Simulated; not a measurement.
Isolated molecules relaxed with PBE0-D4/def2-TZVP; ΔE leaves out vibrations. CCSD(T)/CBS adds triple-zeta CCSD(T) − MP2 to the extrapolated MP2 energy (def2 sets, frozen cores). This one scheme is used for every species. DFT in def2-TZVPP. One conformer a species, not always the lowest.

Consider the substitution at a C–Si bond: `C[SiH2]C(O)(F)F` + H–F → `OC(F)(F)F` + `C[SiH3]`.

CCSD(T)/CBS gives +3.3 kcal/mol.

Another level gave -0.4 kcal/mol. Which?
A. HF/def2-TZVPP
B. PBE-D4/def2-TZVPP
C. r2SCAN/def2-TZVPP
D. CCSD/def2-TZVPP

D. CCSD/def2-TZVPP -0.4, PBE-D4 2.0, HF/def2-TZVPP -7.4, r2SCAN -1.4 kcal/mol.

Largest T1 diagnostic among the species: 0.012.

In def2-TZVPP, CCSD(T) changes the Hartree–Fock value by +7.9 kcal/mol (the triples alone add +0.8 kcal/mol) and MP2 changes it by +9.5 kcal/mol. From PBE to PBE0 (25 % exact exchange), in def2-TZVPP and without D4, ΔE moves by −1.8 kcal/mol. The D4 term adds +2.2 kcal/mol with B3LYP and +1.3 kcal/mol with PBE0; it sums over pairs of atoms, weighted by their polarisabilities, and B3LYP, whose exchange is more repulsive, gets the larger term.

B3LYP here is the variant with VWN-RPA as its local correlation; programs differ in this.

CCSD(T)/CBS has its own doubt, a few kJ/mol and more with outer-core shells, so smaller differences from it don't rank the levels.

Wall-clock times of runs on species here (2 to 12 atoms): PBE-D4/def2-TZVPP single point (4 runs), 0.2 to 2.6 s each; PBE0-D4/def2-TZVP vibrational analysis (3 runs), 1.2 to 60 s each. They ran on 2 to 4 threads of Arm Neoverse V2 or Intel Xeon at 2.6 GHz (where recorded). Some hosts were shared with other jobs. The program was a development build.
